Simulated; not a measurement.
The numbers below are computed, except where a source is named.
All-electron atom: No60+ in [Kr] 4d6. Code: a radial shooting solver on a logarithmic mesh with Libxc functionals. Model: Dirac Kohn-Sham, PBE, spin-unpolarised, spherical densities, finite nucleus; open shells fill j = l - 1/2 first; Fermi nuclear charge, rms radius 5.9 fm (estimated from 0.836 A^(1/3) + 0.57 fm).

Unscreened Slater integrals over Kohn-Sham orbitals (cm^-1). Large and small components are both included. Empty in this configuration: 5s1/2.

integral          value
F0(4d5/2,4d5/2)  724630
F2(4d5/2,4d5/2)  366400
F4(4d5/2,4d5/2)  249770
F0(4d5/2,4d3/2)  735150
F2(4d5/2,4d3/2)  370210
G2(4d5/2,4d3/2)  365720
G4(4d5/2,4d3/2)  249520
F0(4d5/2,4p3/2)  716070
F2(4d5/2,4p3/2)  362070
G1(4d5/2,4p3/2)  441980
G3(4d5/2,4p3/2)  285190
F0(4d5/2,4p1/2)  756580
G3(4d5/2,4p1/2)  298890
F0(4d5/2,5s1/2)  529580
G2(4d5/2,5s1/2)   65306
F0(4d3/2,4d3/2)  746400
F2(4d3/2,4d3/2)  375330
F0(4d3/2,4p3/2)  726040
F2(4d3/2,4p3/2)  364450
G1(4d3/2,4p3/2)  434370
G3(4d3/2,4p3/2)  281750
F0(4d3/2,4p1/2)  769180
G1(4d3/2,4p1/2)  488640
F0(4d3/2,5s1/2)  533440
G2(4d3/2,5s1/2)   62143
F0(4p3/2,4p3/2)  710490
F2(4p3/2,4p3/2)  365060
F0(4p3/2,4p1/2)  748540
G2(4p3/2,4p1/2)  349470
F0(4p3/2,5s1/2)  527200
G1(4p3/2,5s1/2)   60346
F0(4p1/2,4p1/2)  797760
F0(4p1/2,5s1/2)  541950
G1(4p1/2,5s1/2)   55976
F0(5s1/2,5s1/2)  451380

Run time: the calculation behind this took 0.12 s on one thread (processor not recorded).
